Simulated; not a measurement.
Molecule: sum formula ReO$_{2}$H$_{2}$ (charge 0, quartet). The spin state was set by rule; other spins were not relaxed. SMILES: [OH][Re][OH]

Atoms: Re1, O2, H3, O4, H5. Bonds: Re1-O2, Re1-O4, O2-H3, O4-H5.

Optimised bond lengths (Å) and angles (degrees) at several levels: PBE/def2-TZVP with the program; r2SCAN/def2-TZVP with the program; wB97X-V/def2-TZVP with the program.

| coordinate | PBE/def2-TZVP | r2SCAN/def2-TZVP | wB97X-V/def2-TZVP |
|---|---|---|---|
| Re1-O2 | 1.884 | 1.880 | 1.873 |
| O2-H3 | 0.974 | 0.965 | 0.962 |
| O2-Re1-O4 | 169.4 | 175.5 | 167.4 |
| Re1-O2-H3 | 124.3 | 126.8 | 127.0 |
